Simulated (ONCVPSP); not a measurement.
Logarithmic derivatives: Hf (Z = 72), ONCV

* Element: hafnium (Hf)
* Generator: ONCVPSP 4.0.1
* Type: optimised norm-conserving Vanderbilt (ONCV)
* Functional: LDA (Perdew-Wang 92)
* Relativity: non-relativistic
* Frozen core: [Kr] 4d10 4f14
* Valence charge: 12
* Reference configuration: 5s2 5p6 5d3 6s1
* Partial waves: 5s+6s: rc 2.05 bohr, ncon 4, nbas 7, qcut 4.9 1/bohr, 3 projectors, debl 2.8 Ha; 5p: rc 2.20 bohr, ncon 3, nbas 7, qcut 8 1/bohr, 2 projectors, debl 0.8 Ha; 5d: rc 1.85 bohr, ncon 3, nbas 7, qcut 5.8 1/bohr, 2 projectors, debl 2.4 Ha
* Local potential: polynomial inside 1.35 bohr (lpopt 4, dvloc0 4 Ha)
* Core correction: Teter function, fcfact 4.75, rcfact 1.3

In the p channel the program set the typed energies aside and used -1.174, 0.250 Ha.

The phase is arctan(r·R′/R) of the radial function R(r), unwrapped; energies in Ha, scanned from -3 to 5 Ha. A pole is an energy at which the radial function vanishes at the test radius. The pseudo phase is shifted by a multiple of π to meet the all-electron one at the reference energy, and phase errors are pseudo minus all-electron; the curves can meet again beyond the range given. Levels narrower than the energy grid can be missing from the lists of poles. Where the grid stepped over a known ghost or core level, its pole and its step of π were put in at the level’s energy.

| channel | radius (bohr) | reference energy (Ha) | poles, all-electron | poles, pseudo | unbroken range about the reference energy with phases within 0.05 rad | phase error 1 Ha above the reference energy (rad) |
| --- | --- | --- | --- | --- | --- | --- |
| s | 2.08 | -0.14 | -1.73, 4.25 | -1.73, -0.79, 4.26 | above -0.8 | +0.002 |
| p | 2.24 | -1.17 | -0.91, 4.04 | -0.91, 4.03 | the whole range | +0.000 |
| d | 1.88 | -0.10 | 1.47 | 1.47 | the whole range | -0.000 |

Note: ghosts flagged at negative energy: s at -21.4 eV; no localised positive-energy state flagged. A true bound ghost makes a file unfit for plane-wave use.

Phases in the p channel:

| E (Ha) | all-electron | pseudo |
| --- | --- | --- |
| -2.98 | 1.296 | 1.296 |
| -2.76 | 1.273 | 1.273 |
| -2.54 | 1.243 | 1.243 |
| -2.32 | 1.200 | 1.200 |
| -2.10 | 1.135 | 1.135 |
| -1.88 | 1.014 | 1.015 |
| -1.66 | 0.721 | 0.721 |
| -1.44 | -0.270 | -0.270 |
| -1.22 | -1.221 | -1.221 |
| -1.00 | -1.508 | -1.508 |
| -0.78 | -1.638 | -1.638 |
| -0.56 | -1.722 | -1.722 |
| -0.34 | -1.794 | -1.794 |
| -0.12 | -1.867 | -1.867 |
| 0.10 | -1.955 | -1.955 |
| 0.32 | -2.075 | -2.075 |
| 0.54 | -2.259 | -2.259 |
| 0.76 | -2.575 | -2.575 |
| 0.98 | -3.089 | -3.089 |
| 1.20 | -3.650 | -3.650 |
| 1.42 | -4.022 | -4.022 |
| 1.64 | -4.234 | -4.234 |
| 1.86 | -4.362 | -4.362 |
| 2.08 | -4.446 | -4.446 |
| 2.30 | -4.506 | -4.506 |
| 2.52 | -4.551 | -4.551 |
| 2.74 | -4.586 | -4.586 |
| 2.96 | -4.615 | -4.615 |
| 3.18 | -4.639 | -4.640 |
| 3.40 | -4.661 | -4.661 |
| 3.62 | -4.680 | -4.680 |
| 3.84 | -4.697 | -4.698 |
| 4.06 | -4.714 | -4.715 |
| 4.28 | -4.730 | -4.731 |
| 4.50 | -4.746 | -4.747 |
| 4.72 | -4.762 | -4.764 |
| 4.94 | -4.779 | -4.782 |

Cost: the ONCVPSP run behind this took 7.8 s on one thread (processor not recorded).
